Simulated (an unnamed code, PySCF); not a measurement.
In(F)3(AsH3) (AsF3H3In), SMILES [AsH3].[F][In]([F])[F] (of its parts, which are bonded in the computed structure), neutral, multiplicity 1.

Geometry: B3LYP-D3(BJ)/def2-SVP. The structure was generated by enumeration; whether it is a known compound was not checked. The def2 effective core potentials stand for the cores of In; spin–orbit coupling is left out.

Vertical ionisation energy (IE) and electron affinity (EA) in eV. Rows of orbital energies are one-electron estimates. Where ΔSCF, EOM or ADC give a negative EA the extra electron is unbound and the value depends on the basis.

```csv
level,IE,EA
"−ε(HOMO), −ε(LUMO), B3LYP/def2-TZVP (PySCF)",9.40,2.62
"−ε(HOMO), −ε(LUMO), PBE/def2-TZVP (PySCF)",8.12,3.17
"ΔSCF, PBE/def2-SVPD (unnamed code), final states of multiplicity 2 and 2",11.01,0.89
```

What vertical singlet–triplet gap does ΔSCF give with PBE/def2-SVPD (unnamed code)? (Estimate from the structure and the level; the computed values follow.)

4.89 eV (triplet above singlet where positive).
